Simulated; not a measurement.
The numbers below are computed, except where a source is named.
All-electron atom: the astatine ion At16+ in [Xe] 4f14 5d1.

Code: a radial shooting solver on a logarithmic mesh with Libxc functionals. Model: scalar-relativistic Kohn-Sham, PBEsol, spin-polarised, spherical densities, finite nucleus; open shells are filled with parallel spins first (spin-orbit coupling, left out, can overturn this in heavy ions); Fermi nuclear charge, rms radius 5.5391 fm.

Energy parts (eV):
part                       energy
total                  -619620.58
kinetic                 707634.68
electron-nucleus      -1529797.59
Hartree                 213233.40
exchange-correlation    -10691.07

Orbitals (lengths in bohr, moments of r in powers of bohr; r(max) is where P^2 peaks):
| orbital | occ. | eigenvalue (eV) | <r^2> | r(max) |
|---|---|---|---|---|
| 1s up | 1 | -96156.81 | 0.0003254 | 0.009306 |
| 1s down | 1 | -96156.81 | 0.0003254 | 0.009306 |
| 2s up | 1 | -17705.90 | 0.004912 | 0.05435 |
| 2s down | 1 | -17705.69 | 0.004912 | 0.05435 |
| 2p up | 3 | -15117.34 | 0.004237 | 0.04556 |
| 2p down | 3 | -15117.17 | 0.004236 | 0.04556 |
| 3s up | 1 | -4564.934 | 0.03150 | 0.1533 |
| 3s down | 1 | -4564.842 | 0.03150 | 0.1533 |
| 3p up | 3 | -3830.026 | 0.03292 | 0.1541 |
| 3p down | 3 | -3829.926 | 0.03292 | 0.1541 |
| 3d up | 5 | -3113.522 | 0.02728 | 0.1256 |
| 3d down | 5 | -3113.368 | 0.02728 | 0.1256 |
| 4s up | 1 | -1318.178 | 0.1483 | 0.3431 |
| 4s down | 1 | -1317.987 | 0.1483 | 0.3431 |
| 4p up | 3 | -1076.689 | 0.1703 | 0.3631 |
| 4p down | 3 | -1076.501 | 0.1702 | 0.3631 |
| 4d up | 5 | -807.5265 | 0.1880 | 0.3674 |
| 4d down | 5 | -807.3007 | 0.1879 | 0.3675 |
| 4f up | 7 | -512.7808 | 0.1986 | 0.3253 |
| 4f down | 7 | -512.5100 | 0.1983 | 0.3253 |
| 5s up | 1 | -487.9961 | 0.6333 | 0.7215 |
| 5s down | 1 | -486.7578 | 0.6319 | 0.7207 |
| 5p up | 3 | -411.5166 | 0.7662 | 0.7908 |
| 5p down | 3 | -410.0738 | 0.7649 | 0.7899 |
| 5d up | 1 | -321.3322 | 0.9779 | 0.8831 |
| 5d down | 0 | -319.7636 | 0.9777 | 0.8820 |

The highest occupied level is 5d up at -321.33 eV. The spin density at the nucleus is -17.13 e/bohr^3 (1s -0.36, 2s -2.49, 3s -0.05, 4s 2.04, 5s -16.28).

Cost: the calculation behind this needed 0.33 s of wall time on one thread (processor not recorded).
